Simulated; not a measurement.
A set of 12 reactions (ligand exchange), with CCSD(T)/CBS values in kJ/mol:

| reaction | ΔE |
| --- | --- |
| `OC(F)[SiH3]` + `OBN[SiH3]` → `OBN([SiH3])[SiH3]` + `OCF` | -80.4 |
| `C[SiH](C)[AlH][NH2]` + HCl → `[NH2][AlH][Cl]` + `C[SiH2]C` | -175.9 |
| `OCSP` + `O[AsH2]` → `PO[AsH2]` + `OCS` | 33.8 |
| `BCBF` + `C=C(N)[SiH3]` → `C=C([SiH3])NBF` + `BC` | -113.3 |
| `[OH][GeH2][NH][SiH](O)O` + `CN[SiH3]` → `CN([SiH3])[SiH](O)O` + `[NH2][GeH2][OH]` | 22.5 |
| `OB(O)[Te][SiH3]` + `[OH][Sc]([OH])[OH]` → `[OH][Sc]([OH])[O][SiH3]` + `OB(O)[TeH]` | -48.1 |
| `BO[SiH2]C` + `FCS` → `C[SiH2]SCF` + `BO` | 28.6 |
| `OC1(F)NB1[SiH3]` + `[OH][Al]([OH])[Cl]` → `[OH][Al]([Cl])[O][SiH3]` + `OC1(F)BN1` | -107.8 |
| `CB(N)S` + CH₃OH → `COB(C)S` + NH₃ | -23.7 |
| `[NH2][GeH2][Cl]` + `[NH2][GeH2][NH2]` → `[NH2][GeH2][NH][GeH2][NH2]` + HCl | 57.8 |
| `[Cl][Hf]([Cl])([Cl])[Cl]` + H–F → `[F][Hf]([Cl])([Cl])[Cl]` + HCl | -12.6 |
| `[NH2][GeH2][Cl]` + `C=N` → `C=[N][GeH2][NH2]` + HCl | 77.3 |

Calculated with an electronic-structure code (gas phase, PBE0-D4/def2-TZVP geometries, no zero-point term in ΔE). CCSD(T)/CBS is the MP2 limit (def2-TZVPP, def2-QZVPP) plus CCSD(T) − MP2 in def2-TZVPP, frozen cores. This one scheme is used for every species. DFT in def2-TZVPP. B3LYP here is the variant with VWN-RPA as its local correlation; programs differ in this. Elements past krypton have def2 core potentials. For As, Ge, Hf, Sc, Te outer-core shells are correlated without core-valence functions, which leaves a few kJ/mol of doubt a bond. Scalar relativity is left out up to krypton. Each species was taken in one conformer, which may not be the lowest.

Q: Give the mean, mean absolute and largest difference (level minus CCSD(T)/CBS, kJ/mol) for: r2SCAN-D4, B3LYP-D4, ωB97M-V, B2PLYP, r2SCAN, PBE0, B3LYP, MP2/def2-TZVPP, SCS-MP2/def2-TZVPP, CCSD(T)/def2-TZVPP, MP2/def2-QZVPP, HF/CBS(def2), MP2/CBS(def2), CCSD/CBS(def2). (Best estimate.)

A: Computed: 
```json
{"level": "r2SCAN-D4", "mean": "2.3", "mean absolute": "4.9", "largest": "-10.8"}
{"level": "B3LYP-D4", "mean": "0.6", "mean absolute": "3.0", "largest": "-10.1"}
{"level": "ωB97M-V", "mean": "0.0", "mean absolute": "3.5", "largest": "-10.7"}
{"level": "B2PLYP", "mean": "-0.1", "mean absolute": "4.8", "largest": "-9.9"}
{"level": "r2SCAN", "mean": "2.6", "mean absolute": "5.5", "largest": "13.0"}
{"level": "PBE0", "mean": "6.3", "mean absolute": "8.5", "largest": "15.8"}
{"level": "B3LYP", "mean": "2.0", "mean absolute": "7.1", "largest": "18.0"}
{"level": "MP2/def2-TZVPP", "mean": "-1.7", "mean absolute": "2.9", "largest": "-7.2"}
{"level": "SCS-MP2/def2-TZVPP", "mean": "-3.2", "mean absolute": "4.2", "largest": "-8.5"}
{"level": "CCSD(T)/def2-TZVPP", "mean": "-1.2", "mean absolute": "2.4", "largest": "-4.7"}
{"level": "MP2/def2-QZVPP", "mean": "-1.2", "mean absolute": "3.1", "largest": "-9.1"}
{"level": "HF/CBS(def2)", "mean": "-5.2", "mean absolute": "16.3", "largest": "-31.0"}
{"level": "MP2/CBS(def2)", "mean": "-0.5", "mean absolute": "3.7", "largest": "-10.3"}
{"level": "CCSD/CBS(def2)", "mean": "-0.6", "mean absolute": "2.5", "largest": "4.3"}
```

The largest T1 diagnostic in the set is 0.016, for `[OH][Sc]([OH])[OH]` (customary mark 0.02).

CCSD(T)/CBS is a level of theory with its own doubt, and the functionals carry their triple-zeta basis error, so these figures describe this set and don't rank the functionals.

Wall-clock times of runs on species here (2 to 15 atoms): PBE0-D4/def2-TZVPP single point (44 runs), 0.15 to 12 s each on 2 to 4 threads, plus one NVIDIA H100 GPU for 3 of the runs; r2SCAN-D4/def2-TZVPP single point (44 runs), 0.5 to 10 s each on 2 to 4 threads, plus one NVIDIA H100 GPU for 3 of the runs; wB97M-V/def2-TZVPP single point (44 runs), 0.55 to 21 s each on 2 to 4 threads, plus one NVIDIA H100 GPU for 3 of the runs; CCSD(T)/def2-QZVPP single point (8 runs), 0.75 to 87 s each on 2 threads, plus one NVIDIA H100 GPU for 2 of the runs; PBE0-D4/def2-TZVP relaxation (44 runs), 0.65 to 86 s each on 2 to 4 threads, plus one NVIDIA H100 GPU for 3 of the runs; PBE0-D4/def2-TZVP vibrational analysis (36 runs), 1.2 s to 4.5 min each on 2 to 4 threads. They ran on various AMD EPYC, Arm Neoverse and Intel Xeon processors (where recorded). Some hosts and some GPUs were shared, and the program was a development build.
